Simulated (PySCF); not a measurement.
The gradient vanishes at this geometry of [ZrH3]+.

```xyz
4

Zr     0.0005     0.0000     0.5259
H      1.6452     0.0000    -0.1752
H     -0.8223     1.4251    -0.1754
H     -0.8223    -1.4251    -0.1754
```
Charge +1, spin multiplicity 1.

Problem. Minimum or saddle, according to PBE0-D3(BJ)/def2-SVP with def2 ECPs, restricted, density fitting as run in PySCF?

Solution. Minimum. Modes (cm⁻¹): 420, 513, 514, 1855, 1857, 1880. Grid noise in these wavenumbers is a few cm⁻¹.
